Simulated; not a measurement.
Charge is removed step by step from the 6d level of the hassium ion Hs2+, starting from [Rn] 5f14 6d5 7s1. All-electron calculation, scalar-relativistic Kohn-Sham, PBE, spin-unpolarised, spherical densities, finite nucleus; Fermi nuclear charge, rms radius 5.97 fm (estimated from 0.836 A^(1/3) + 0.57 fm). Program: a radial shooting solver on a logarithmic mesh with Libxc functionals.

removed (e),E - E(0) (eV),eigenvalue (eV),E minus straight line (eV)
0,0.000,-23.027,0.000
0.25,6.087,-25.692,-1.025
0.5,12.846,-28.417,-1.376
0.75,20.294,-31.199,-1.039
1,28.444,-34.036,0.000

Removing the whole electron costs 28.444 eV by Delta-SCF, against 23.027 eV from minus the eigenvalue at the starting occupation. Slater's transition state (half an electron removed) gives 28.417 eV. Integrating minus the eigenvalue over the occupation (Janak's theorem) gives 28.455 eV. In this scalar-relativistic scheme the density is built from large components alone, so the theorem holds only approximately. The mean slope of the eigenvalue, de/dn, is 11.0 eV per electron. Ionisation energy of Hs2+ in the NIST Atomic Spectra Database: 29.3 eV (semi-empirical).

Beside tabulated values, note that spin-unpolarised runs miss the spin-polarisation part of the exchange energy of open shells, and scalar-relativistic runs lack spin-orbit coupling.

Run times: 5 timed runs behind this took 0.17 to 0.19 s of wall time each (median 0.18 s), on one thread (processor not recorded).
